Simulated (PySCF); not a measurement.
PySCF input file for C₃H₆BNO₂, SMILES C/N=C1\COB1O, PBE/def2-TZVP. The structure is a stationary point at PBE-D3(BJ)/def2-SVP. The structure was generated by enumeration; whether it is a known compound was not checked. Other conformers were not sampled.

```python
import numpy as np
from pyscf import gto, scf, dft, lo
from pyscf.data import radii
from pyscf.prop.polarizability import rks as pol

mol = gto.M(
    atom='''
    C    -0.25823473   -2.68683517    0.00000000
    N    -0.89113941   -1.38715183   -0.00000000
    C    -0.16319507   -0.34164024   -0.00000000
    C     1.35785111   -0.05153656   -0.00000000
    O     1.12297779    1.39859034    0.00000000
    B    -0.26351221    1.24103057    0.00000000
    O    -1.21217810    2.20332507   -0.00000000
    H    -0.60874405   -3.26033052    0.88512688
    H     0.85900672   -2.68164349   -0.00000000
    H    -0.60874405   -3.26033053   -0.88512688
    H     1.91798827   -0.36398333   -0.90834601
    H     1.91798827   -0.36398334    0.90834601
    H    -0.82688365    3.09992975    0.00000000
    ''',
    basis='def2-TZVP',
    charge=0,
    spin=0,
    symmetry=True,
    max_memory=1600,
    verbose=4,
)
mf = dft.RKS(mol, xc='pbe').density_fit(auxbasis='def2-universal-jkfit')
mf.grids.level = 3
mf.conv_tol = 1e-10
mf.max_cycle = 100
mf.kernel()
mf.analyze()

dm = mf.make_rdm1()
dma, dmb = (dm[0], dm[1]) if dm.ndim == 3 else (dm / 2, dm / 2)
S, Zs, sl = mol.intor('int1e_ovlp'), mol.atom_charges(), mol.aoslice_by_atom()[:, 2:]
def atom_sum(d, blocks=sl):
    return np.array([d[p0:p1].sum() for p0, p1 in blocks])
pop = {'Mulliken': (atom_sum(np.diag(dma @ S)), atom_sum(np.diag(dmb @ S)))}
for name, c in (('lowdin', lo.orth_ao(mol, 'lowdin', pre_orth_ao=None)), ('meta_lowdin', lo.orth_ao(mol, 'meta_lowdin'))):
    c = S @ c
    pop[name] = (atom_sum(np.diag(c.T @ dma @ c)), atom_sum(np.diag(c.T @ dmb @ c)))
orbo = mf.mo_coeff[:, mf.mo_occ > 0]
c = S @ lo.vec_lowdin(lo.iao.iao(mol, orbo), S)
ref = lo.iao.reference_mol(mol).aoslice_by_atom()[:, 2:]
pop['IAO'] = (atom_sum(np.diag(c.T @ dma @ c), ref), atom_sum(np.diag(c.T @ dmb @ c), ref))
for name, (a, b) in pop.items():
    print(name, 'charges', (Zs - a - b).round(4), 'spin', (a - b).round(4))
PS, RS = (dma + dmb) @ S, (dma - dmb) @ S
mayer = np.array([[(PS[a:b, c:d] * PS[c:d, a:b].T + RS[a:b, c:d] * RS[c:d, a:b].T).sum() for c, d in sl] for a, b in sl])
c = S @ lo.orth_ao(mol, 'lowdin', pre_orth_ao=None)
wa, wb = c.T @ dma @ c, c.T @ dmb @ c
wiberg = np.array([[2 * (wa[a:b, e:f]**2 + wb[a:b, e:f]**2).sum() for e, f in sl] for a, b in sl])
for i in range(mol.natm):
    for j in range(i):
        if max(mayer[i, j], wiberg[i, j]) > 0.1:
            print(f'bond order {mol.atom_symbol(j)}{j + 1}-{mol.atom_symbol(i)}{i + 1}: Mayer {mayer[i, j]:.3f}, Wiberg (Lowdin) {wiberg[i, j]:.3f}')
# multipoles about the centre of nuclear charge
Zn = np.array([gto.charge(mol.atom_pure_symbol(i)) for i in range(mol.natm)])
O = Zn @ mol.atom_coords() / Zn.sum()
R = mol.atom_coords() - O
with mol.with_common_orig(O):
    r, rr = mol.intor('int1e_r'), mol.intor('int1e_rr').reshape(3, 3, mol.nao, mol.nao)
dip = (Zs @ R - np.einsum('xij,ij->x', r, dma + dmb)) * 2.541746473
q2 = np.einsum('a,ax,ay->xy', Zs, R, R) - np.einsum('xyij,ij->xy', rr, dma + dmb)
quad = (1.5 * q2 - 0.5 * np.trace(q2) * np.eye(3)) * 1.3450342
print('dipole / D', dip.round(4), 'traceless quadrupole (Buckingham) / D A', quad.round(4))
# charges fitted to the electrostatic potential on shells of 1.4 to 2.0 van der Waals radii
rv = radii.VDW[Zn]
leb = dft.LebedevGrid.MakeAngularGrid(50)[:, :3]
pts = np.vstack([p for s in (1.4, 1.6, 1.8, 2.0) for i in range(mol.natm) for p in [mol.atom_coord(i) + s * rv[i] * leb]
                 for p in [p[(np.linalg.norm(p[:, None] - mol.atom_coords(), axis=2) >= s * rv - 1e-6).all(1)]]])
A = 1 / np.linalg.norm(pts[:, None] - mol.atom_coords(), axis=2)
V = A @ Zs - np.hstack([np.einsum('gij,ij->g', mol.intor('int1e_grids', grids=p), dma + dmb) for p in np.array_split(pts, 40)])
n = mol.natm
esp = np.linalg.solve(np.block([[A.T @ A, np.ones((n, 1))], [np.ones((1, n)), np.zeros((1, 1))]]), np.r_[A.T @ V, mol.charge])[:n]
print('ESP charges', esp.round(4))
p = pol.Polarizability(mf)
p.max_cycle_cphf = 60
try:
    alpha = p.polarizability()
except RuntimeError as err:
    print('polarisability failed:', err)
```

It prints:

```
[...]
MO #241 (A' #158), energy= 6.62522691203253 occ= 0
MO #242 (A" #84), energy= 6.63369462115724 occ= 0
MO #243 (A' #159), energy= 6.79299869120598 occ= 0
MO #244 (A' #160), energy= 6.93169156042603 occ= 0
MO #245 (A' #161), energy= 7.056778175118 occ= 0
MO #246 (A' #162), energy= 7.17795734481248 occ= 0
MO #247 (A' #163), energy= 15.9499827043102 occ= 0
MO #248 (A' #164), energy= 22.0124185552697 occ= 0
MO #249 (A' #165), energy= 22.0469830137541 occ= 0
MO #250 (A' #166), energy= 22.8291230338182 occ= 0
MO #251 (A' #167), energy= 32.1048006856853 occ= 0
MO #252 (A' #168), energy= 43.152604467842 occ= 0
MO #253 (A' #169), energy= 43.5301332482935 occ= 0
 ** Mulliken pop on meta-lowdin orthogonal AOs  **
 ** Mulliken pop  **
pop of  0 C 1s            1.99985
pop of  0 C 2s            1.03716
pop of  0 C 3s            0.00337
pop of  0 C 4s            0.00167
pop of  0 C 5s            0.00013
pop of  0 C 2px           1.08404
pop of  0 C 2py           0.95921
pop of  0 C 2pz           1.13903
pop of  0 C 3px           0.00408
pop of  0 C 3py           0.00477
pop of  0 C 3pz           0.00195
pop of  0 C 4px           0.00021
pop of  0 C 4py           0.00069
pop of  0 C 4pz           0.00014
pop of  0 C 3dxy          0.00187
pop of  0 C 3dyz          0.00168
pop of  0 C 3dz^2         0.00099
pop of  0 C 3dxz          0.00058
pop of  0 C 3dx2-y2       0.00185
pop of  0 C 4dxy          0.00020
pop of  0 C 4dyz          0.00007
pop of  0 C 4dz^2         0.00016
pop of  0 C 4dxz          0.00006
pop of  0 C 4dx2-y2       0.00015
pop of  0 C 4f-3          0.00008
pop of  0 C 4f-2          0.00004
pop of  0 C 4f-1          0.00083
pop of  0 C 4f+0          0.00001
pop of  0 C 4f+1          0.00042
pop of  0 C 4f+2          0.00006
pop of  0 C 4f+3          0.00077
pop of  1 N 1s            1.99989
pop of  1 N 2s            1.39868
pop of  1 N 3s            0.00962
pop of  1 N 4s            0.00050
pop of  1 N 5s            0.00005
pop of  1 N 2px           1.57774
pop of  1 N 2py           1.09721
pop of  1 N 2pz           1.07975
pop of  1 N 3px           0.00886
pop of  1 N 3py           0.00475
pop of  1 N 3pz           0.00185
pop of  1 N 4px           0.00068
pop of  1 N 4py           0.00046
pop of  1 N 4pz           0.00018
pop of  1 N 3dxy          0.00378
pop of  1 N 3dyz          0.00038
pop of  1 N 3dz^2         0.00277
pop of  1 N 3dxz          0.00192
pop of  1 N 3dx2-y2       0.00132
pop of  1 N 4dxy          0.00017
pop of  1 N 4dyz          0.00008
pop of  1 N 4dz^2         0.00022
pop of  1 N 4dxz          0.00003
pop of  1 N 4dx2-y2       0.00006
pop of  1 N 4f-3          0.00019
pop of  1 N 4f-2          0.00001
pop of  1 N 4f-1          0.00020
pop of  1 N 4f+0          0.00007
pop of  1 N 4f+1          0.00015
pop of  1 N 4f+2          0.00004
pop of  1 N 4f+3          0.00073
pop of  2 C 1s            1.99985
pop of  2 C 2s            0.99618
pop of  2 C 3s            0.00543
pop of  2 C 4s            0.00113
pop of  2 C 5s            0.00019
pop of  2 C 2px           0.97486
pop of  2 C 2py           1.07260
pop of  2 C 2pz           0.91207
pop of  2 C 3px           0.00669
pop of  2 C 3py           0.00376
pop of  2 C 3pz           0.00263
pop of  2 C 4px           0.00074
pop of  2 C 4py           0.00158
pop of  2 C 4pz           0.00021
pop of  2 C 3dxy          0.00159
pop of  2 C 3dyz          0.00095
pop of  2 C 3dz^2         0.00153
pop of  2 C 3dxz          0.00024
pop of  2 C 3dx2-y2       0.00267
pop of  2 C 4dxy          0.00045
pop of  2 C 4dyz          0.00013
pop of  2 C 4dz^2         0.00029
pop of  2 C 4dxz          0.00017
pop of  2 C 4dx2-y2       0.00040
pop of  2 C 4f-3          0.00046
pop of  2 C 4f-2          0.00022
pop of  2 C 4f-1          0.00077
pop of  2 C 4f+0          0.00036
pop of  2 C 4f+1          0.00040
pop of  2 C 4f+2          0.00012
pop of  2 C 4f+3          0.00096
pop of  3 C 1s            1.99986
pop of  3 C 2s            1.03830
pop of  3 C 3s            0.00372
pop of  3 C 4s            0.00083
pop of  3 C 5s            0.00006
pop of  3 C 2px           1.06849
pop of  3 C 2py           0.76656
pop of  3 C 2pz           1.14185
pop of  3 C 3px           0.00433
pop of  3 C 3py           0.00496
pop of  3 C 3pz           0.00293
pop of  3 C 4px           0.00052
pop of  3 C 4py           0.00036
pop of  3 C 4pz           0.00058
pop of  3 C 3dxy          0.00221
pop of  3 C 3dyz          0.00304
pop of  3 C 3dz^2         0.00222
pop of  3 C 3dxz          0.00074
pop of  3 C 3dx2-y2       0.00175
pop of  3 C 4dxy          0.00025
pop of  3 C 4dyz          0.00006
pop of  3 C 4dz^2         0.00035
pop of  3 C 4dxz          0.00026
pop of  3 C 4dx2-y2       0.00033
pop of  3 C 4f-3          0.00031
pop of  3 C 4f-2          0.00024
pop of  3 C 4f-1          0.00034
pop of  3 C 4f+0          0.00004
pop of  3 C 4f+1          0.00087
pop of  3 C 4f+2          0.00005
pop of  3 C 4f+3          0.00012
pop of  4 O 1s            1.99993
pop of  4 O 2s            1.63015
pop of  4 O 3s            0.00362
pop of  4 O 4s            0.00098
pop of  4 O 5s            0.00004
pop of  4 O 2px           1.59551
pop of  4 O 2py           1.42942
pop of  4 O 2pz           1.71010
pop of  4 O 3px           0.00294
pop of  4 O 3py           0.00385
pop of  4 O 3pz           0.00290
pop of  4 O 4px           0.00035
pop of  4 O 4py           0.00012
pop of  4 O 4pz           0.00019
pop of  4 O 3dxy          0.00188
pop of  4 O 3dyz          0.00127
pop of  4 O 3dz^2         0.00272
pop of  4 O 3dxz          0.00146
pop of  4 O 3dx2-y2       0.00349
pop of  4 O 4dxy          0.00015
pop of  4 O 4dyz          0.00010
pop of  4 O 4dz^2         0.00040
pop of  4 O 4dxz          0.00011
pop of  4 O 4dx2-y2       0.00019
pop of  4 O 4f-3          0.00002
pop of  4 O 4f-2          0.00001
pop of  4 O 4f-1          0.00013
pop of  4 O 4f+0          0.00011
pop of  4 O 4f+1          0.00017
pop of  4 O 4f+2          0.00000
pop of  4 O 4f+3          0.00018
pop of  5 B 1s            1.99954
pop of  5 B 2s            0.70633
pop of  5 B 3s            0.00782
pop of  5 B 4s            0.00067
pop of  5 B 5s            0.00134
pop of  5 B 2px           0.59724
pop of  5 B 2py           0.73100
pop of  5 B 2pz           0.51967
pop of  5 B 3px           0.01929
pop of  5 B 3py           0.01005
pop of  5 B 3pz           0.00309
pop of  5 B 4px           0.00196
pop of  5 B 4py           0.00218
pop of  5 B 4pz           0.00028
pop of  5 B 3dxy          0.00187
pop of  5 B 3dyz          0.00167
pop of  5 B 3dz^2         0.00125
pop of  5 B 3dxz          0.00476
pop of  5 B 3dx2-y2       0.00281
pop of  5 B 4dxy          0.00141
pop of  5 B 4dyz          0.00010
pop of  5 B 4dz^2         0.00036
pop of  5 B 4dxz          0.00031
pop of  5 B 4dx2-y2       0.00071
pop of  5 B 4f-3          0.00061
pop of  5 B 4f-2          0.00026
pop of  5 B 4f-1          0.00114
pop of  5 B 4f+0          0.00069
pop of  5 B 4f+1          0.00097
pop of  5 B 4f+2          0.00015
pop of  5 B 4f+3          0.00053
pop of  6 O 1s            1.99993
pop of  6 O 2s            1.56950
pop of  6 O 3s            0.00326
pop of  6 O 4s            0.00091
pop of  6 O 5s            0.00004
pop of  6 O 2px           1.73782
pop of  6 O 2py           1.37853
pop of  6 O 2pz           1.74880
pop of  6 O 3px           0.00269
pop of  6 O 3py           0.00610
pop of  6 O 3pz           0.00186
pop of  6 O 4px           0.00046
pop of  6 O 4py           0.00020
pop of  6 O 4pz           0.00016
pop of  6 O 3dxy          0.00431
pop of  6 O 3dyz          0.00003
pop of  6 O 3dz^2         0.00308
pop of  6 O 3dxz          0.00208
pop of  6 O 3dx2-y2       0.00151
pop of  6 O 4dxy          0.00028
pop of  6 O 4dyz          0.00002
pop of  6 O 4dz^2         0.00037
pop of  6 O 4dxz          0.00011
pop of  6 O 4dx2-y2       0.00008
pop of  6 O 4f-3          0.00019
pop of  6 O 4f-2          0.00001
pop of  6 O 4f-1          0.00025
pop of  6 O 4f+0          0.00013
pop of  6 O 4f+1          0.00019
pop of  6 O 4f+2          0.00003
pop of  6 O 4f+3          0.00044
pop of  7 H 1s            0.85809
pop of  7 H 2s            0.00453
pop of  7 H 3s            0.00250
pop of  7 H 2px           0.00015
pop of  7 H 2py           0.00023
pop of  7 H 2pz           0.00043
pop of  8 H 1s            0.90618
pop of  8 H 2s            0.00437
pop of  8 H 3s            0.00234
pop of  8 H 2px           0.00069
pop of  8 H 2py           0.00019
pop of  8 H 2pz           0.00007
pop of  9 H 1s            0.85809
pop of  9 H 2s            0.00453
pop of  9 H 3s            0.00250
pop of  9 H 2px           0.00015
pop of  9 H 2py           0.00023
pop of  9 H 2pz           0.00043
pop of  10 H 1s           0.87059
pop of  10 H 2s           0.00439
pop of  10 H 3s           0.00268
pop of  10 H 2px          0.00036
pop of  10 H 2py          0.00019
pop of  10 H 2pz          0.00055
pop of  11 H 1s           0.87059
pop of  11 H 2s           0.00439
pop of  11 H 3s           0.00268
pop of  11 H 2px          0.00036
pop of  11 H 2py          0.00019
pop of  11 H 2pz          0.00055
pop of  12 H 1s           0.62914
pop of  12 H 2s           0.00773
pop of  12 H 3s           0.00604
pop of  12 H 2px          0.00116
pop of  12 H 2py          0.00070
pop of  12 H 2pz          0.00145
 [note: PySCF takes these on meta-Lowdin orbitals]
 ** Mulliken atomic charges  **
charge of    0C =     -0.24613
charge of    1N =     -0.19235
charge of    2C =      0.01036
charge of    3C =     -0.04651
charge of    4O =     -0.39248
charge of    5B =      0.37994
charge of    6O =     -0.46336
charge of    7H =      0.13407
charge of    8H =      0.08617
charge of    9H =      0.13407
charge of   10H =      0.12123
charge of   11H =      0.12123
charge of   12H =      0.35377
Dipole moment(X, Y, Z, Debye):  1.89570, -0.29896, -0.00000
Mulliken charges [-0.2417 -0.1076 -0.1682 -0.0489 -0.2737  0.2825 -0.3512  0.1365  0.0871
  0.1365  0.1146  0.1146  0.3192] spin [0. 0. 0. 0. 0. 0. 0. 0. 0. 0. 0. 0. 0.]
lowdin charges [-0.3401  0.137  -0.1676 -0.1991  0.3337 -0.835   0.225   0.1282  0.1065
  0.1282  0.1308  0.1308  0.2215] spin [0. 0. 0. 0. 0. 0. 0. 0. 0. 0. 0. 0. 0.]
meta_lowdin charges [-0.2461 -0.1923  0.0104 -0.0465 -0.3925  0.3799 -0.4634  0.1341  0.0862
  0.1341  0.1212  0.1212  0.3538] spin [0. 0. 0. 0. 0. 0. 0. 0. 0. 0. 0. 0. 0.]
IAO charges [-0.3158 -0.2193 -0.0025 -0.1029 -0.4293  0.4547 -0.4949  0.1633  0.1108
  0.1633  0.1505  0.1505  0.3716] spin [0. 0. 0. 0. 0. 0. 0. 0. 0. 0. 0. 0. 0.]
bond order C1-N2: Mayer 0.960, Wiberg (Lowdin) 1.403
bond order C1-C3: Mayer 0.038, Wiberg (Lowdin) 0.291
bond order N2-C3: Mayer 1.962, Wiberg (Lowdin) 2.204
bond order N2-C4: Mayer 0.000, Wiberg (Lowdin) 0.154
bond order C3-C4: Mayer 0.977, Wiberg (Lowdin) 1.097
bond order C3-O5: Mayer 0.050, Wiberg (Lowdin) 0.220
bond order C4-O5: Mayer 0.993, Wiberg (Lowdin) 1.265
bond order N2-B6: Mayer 0.048, Wiberg (Lowdin) 0.208
bond order C3-B6: Mayer 1.043, Wiberg (Lowdin) 1.064
bond order C4-B6: Mayer 0.001, Wiberg (Lowdin) 0.468
bond order O5-B6: Mayer 1.221, Wiberg (Lowdin) 1.752
bond order O5-O7: Mayer 0.018, Wiberg (Lowdin) 0.101
bond order B6-O7: Mayer 1.399, Wiberg (Lowdin) 2.052
bond order C1-H8: Mayer 0.951, Wiberg (Lowdin) 0.906
bond order C1-H9: Mayer 0.942, Wiberg (Lowdin) 0.910
bond order C1-H10: Mayer 0.951, Wiberg (Lowdin) 0.906
bond order C4-H11: Mayer 0.919, Wiberg (Lowdin) 0.881
bond order C4-H12: Mayer 0.919, Wiberg (Lowdin) 0.881
bond order B6-H13: Mayer 0.030, Wiberg (Lowdin) 0.152
bond order O7-H13: Mayer 0.864, Wiberg (Lowdin) 0.926
dipole / D [ 1.8957 -0.299  -0.    ] traceless quadrupole (Buckingham) / D A [[-10.06    -4.5476   0.    ]
 [ -4.5476  10.9522   0.    ]
 [  0.       0.      -0.8922]]
ESP charges [-0.0198 -0.527   0.3919  0.0887 -0.4276  0.3385 -0.6103  0.0996 -0.0128
  0.0996  0.057   0.057   0.4651]
Isotropic polarizability 66.8607862171
Polarizability anisotropy 38.2946501659
```

The run converged.
